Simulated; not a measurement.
Computed order of ionisation of astatine. At each step one electron was removed from each of the four highest sub-shells of the ion before, moves of one valence electron (up to charge 6) and the configuration listed by NIST were tried, and the lowest configuration was kept. Calculated with a radial shooting solver on a logarithmic mesh with Libxc functionals: scalar-relativistic Kohn-Sham, PBE, spin-polarised, spherical densities, finite nucleus; Fermi nuclear charge, rms radius of each element as measured or else 0.836 A^(1/3) + 0.57 fm. Open shells are filled with parallel spins first.

| species | lowest configuration found | NIST configuration | margin to the next tried (eV) | IE (eV) | NIST IE (eV) | kind |
|---|---|---|---|---|---|---|
| At | [Hg] 6p5 | same | 12.793 | 9.950 | 9.318 | exp. |
| At+ | [Hg] 6p4 | same | 13.529 | 17.614 | 17.88 | semi-emp. |
| At2+ | [Hg] 6p3 | same | 14.358 | 28.505 | 26.58 | semi-emp. |
| At3+ | [Hg] 6p2 | same | 12.589 | 37.767 | 39.650 | semi-emp. |
| At4+ | [Hg] 6p1 | same | 14.024 | 47.338 | 50.390 | semi-emp. |
| At5+ | [Hg] | same | 15.705 | 74.794 | 72 | theory |
| At6+ | [Xe] 4f14 5d10 6s1 | same | 17.768 | 88.060 | 85 | theory |
| At7+ | [Xe] 4f14 5d10 | same | 29.179 | 132.75 | 130 | theory |
| At8+ | [Xe] 4f14 5d9 | same | 79.908 | 152.27 | 149 | theory |
| At9+ | [Xe] 4f14 5d8 | same | 81.195 | 172.29 | 169 | theory |
| At10+ | [Xe] 4f14 5d7 | same | 82.506 | 192.75 | 192 | theory |
| At11+ | [Xe] 4f14 5d6 | same | 83.840 | 213.59 | 212 | theory |
| At12+ | [Xe] 4f14 5d5 | same | 85.192 | 241.23 | 236 | theory |
| At13+ | [Xe] 4f14 5d4 | same | 80.077 | 263.61 | 263 | theory |

Reference values: NIST Atomic Spectra Database (exp. = measured, semi-emp. = semi-empirical, theory = theoretical value adopted there). Open shells are spherical and high-spin; term and fine-structure splittings are not resolved. Spin-orbit splitting is averaged out at the scalar-relativistic level.

Beside tabulated values, note that scalar-relativistic runs lack spin-orbit coupling.

Run times: 15 timed runs behind this took 0.26 to 5.3 s of wall time each (median 0.3 s), on one thread (processor not recorded).
